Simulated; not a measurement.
Program: an electronic-structure code. Geometries: PBE0-D4/def2-TZVP. ΔE: electronic, gas phase. CBS: MP2 limit from def2 TZ/QZ plus the TZ coupled-cluster correction, frozen cores. DFT in def2-TZVPP. B3LYP here is the variant with VWN-RPA as its local correlation; programs differ in this. Elements past krypton have def2 core potentials. For Ge, I, Sn outer-core shells are correlated without core-valence functions, which leaves a few kJ/mol of doubt a bond. Scalar relativity is left out up to krypton. One conformer a species, not always the lowest.

Reaction (redistribution): `O=C=[N][Ge]([F])([Cl])[Cl]` + `[F][SnH]([F])[I]` → `[F][Ge]([Cl])([Cl])[I]` + `O=C=[N][SnH]([F])[F]`

| level | ΔE (kcal/mol) | difference from CCSD(T)/CBS |
| --- | --- | --- |
| LDA (SPW92) | 7.4 | 0.1 |
| BLYP-D4 | 6.0 | -1.3 |
| B3LYP-D4 | 6.8 | -0.5 |
| r2SCANh-D4 | 7.6 | 0.3 |
| BHLYP-D4 | 7.6 | 0.3 |
| ωB97X-V | 7.0 | -0.3 |
| ωB97M-V | 6.9 | -0.4 |
| B2PLYP | 7.0 | -0.3 |
| PBE | 6.5 | -0.8 |
| B3LYP | 7.2 | -0.1 |
| r2SCANh | 7.6 | 0.3 |
| CAM-B3LYP | 7.4 | 0.1 |
| RPA@PBE/def2-TZVPP | 6.3 | -1.0 |
| CCSD/def2-SVP | 9.6 | 2.3 |
| CCSD(T)/def2-SVP | 9.4 | 2.1 |
| CCSD(T)/def2-TZVPP | 6.8 | -0.5 |
| CCSD(T)/CBS | 7.3 | 0 |

Largest T1 diagnostic among the species: 0.016.

From PBE to PBE0 (25 % exact exchange), in def2-TZVPP and without D4, ΔE moves by +0.8 kcal/mol. At CCSD(T), def2-SVP lies +2.1 kcal/mol from the extrapolated value and def2-TZVPP −0.5 kcal/mol. Leaving LDA and LC-ωPBE aside and taking each functional with its dispersion term where it has one, the values, not all of them listed here, spread over 1.9 kcal/mol, from BLYP-D4 to r2SCAN0-D4. LDA lies +0.9 kcal/mol from PBE without D4.

CCSD(T)/CBS has its own doubt, a few kJ/mol and more with outer-core shells, so smaller differences from it don't rank the levels.

Wall-clock times of runs on species here (5 to 7 atoms): BLYP-D4/def2-TZVPP single point (4 runs), 2.2 to 3.4 s each on 2 threads; BHLYP-D4/def2-TZVPP single point (4 runs), 2.8 to 8.5 s each on 2 threads; B97M-V/def2-TZVPP single point (4 runs), 7 to 12 s each on 2 threads; PBE0-D4/def2-TZVP vibrational analysis (3 runs), 40 to 81 s each on 2 threads, plus one NVIDIA H100 GPU for 2 of the runs. The processor was AMD EPYC 7R13. The hosts and some GPUs were shared, and the program was a development build.
